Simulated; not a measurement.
Reactions of CH$_{5}$AlO$_{3}$, SMILES `C[O][Al]([OH])[OH]`.

Isolated molecules relaxed with PBE0-D4/def2-TZVP; ΔE leaves out vibrations. CBS: MP2 limit from def2 TZ/QZ plus the TZ coupled-cluster correction, frozen cores. This one scheme is used for every species. Each species was taken in one conformer, which may not be the lowest.

```json
{"reaction": "`C[O][Al]([OH])[OH]` + H–F → `[OH][Al]([OH])[F]` + CH₃OH", "HF/CBS(def2) (kJ/mol)": "-57"}
{"reaction": "`C[O][Al]([OH])[OH]` + SiH₄ → `C[O][Al]([OH])[SiH3]` + H₂O", "HF/CBS(def2) (kJ/mol)": "147"}
{"reaction": "`C[O][Al]([OH])[OH]` + `C1=C[SiH2]1` → `CC1=C[SiH2]1` + `[OH][Al]([OH])[OH]`", "HF/CBS(def2) (kJ/mol)": "-67"}
{"reaction": "`C[O][Al]([OH])[OH]` + `FC1=CCC1` → `CC1=C(F)CC1` + `[OH][Al]([OH])[OH]`", "HF/CBS(def2) (kJ/mol)": "-67"}
```

Q: Give the CCSD(T)/CBS values in the same order. (An estimate is asked.)

A: Computed: -49, 123, -82, -82 kJ/mol.

Largest T1 diagnostic: 0.013, for `C[O][Al]([OH])[SiH3]`.

Wall times of runs on species here: PBE0-D4/def2-TZVP vibrational analysis (12 runs), 0.8 s to 5 min each. They ran on 2 to 4 threads of various Arm Neoverse and Intel Xeon processors (where recorded). Some shared hosts; development build.
